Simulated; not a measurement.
Reactions of C2H7AlBClO (`C[CH]([AlH2])B(O)Cl`).

Computed with an electronic-structure code on PBE0-D4/def2-TZVP structures; ΔE is electronic, products minus reactants. CCSD(T)/CBS adds triple-zeta CCSD(T) − MP2 to the extrapolated MP2 energy (def2 sets, frozen cores). This one scheme is used for every species. DFT in def2-TZVPP. One conformer a species, not always the lowest. Close contacts that the SMILES don't draw, and that count in the energies: Cl···Al 2.56 Å in `C[CH]([AlH2])B(O)Cl`; O···Al 2.06 Å in `C[CH]([AlH2])OC=O`.

```tsv
reaction	PBE0-D4 (eV)	PBE-D4 (eV)	CCSD(T)/CBS(def2) (eV)
`C[CH]([AlH2])B(O)Cl` + `O=CO` → `C[CH]([AlH2])OC=O` + `OBCl`	1.29	1.25	1.16
`C[CH]([AlH2])B(O)Cl` + `N[SiH3]` → `N[SiH2]B(O)Cl` + `C[CH2][AlH2]`	0.65	0.63	0.64
`C[CH]([AlH2])B(O)Cl` + H–F → `C[CH](F)[AlH2]` + `OBCl`	1.44	1.38	1.43
`C[CH]([AlH2])B(O)Cl` + `O=C/C=C\O` → `O[B-]1(Cl)OC=CC=[O+]1` + `C[CH2][AlH2]`	-0.74	-0.60	-0.81
```

Largest T1 diagnostic: 0.018, for `O=C/C=C\O`.

Wall-clock times of runs on species here: PBE0-D4/def2-TZVP vibrational analysis (8 runs), 1.2 s to 2.8 min each. They ran on 2 to 8 threads of various AMD EPYC and Arm Neoverse processors (where recorded). Some shared hosts; development build.
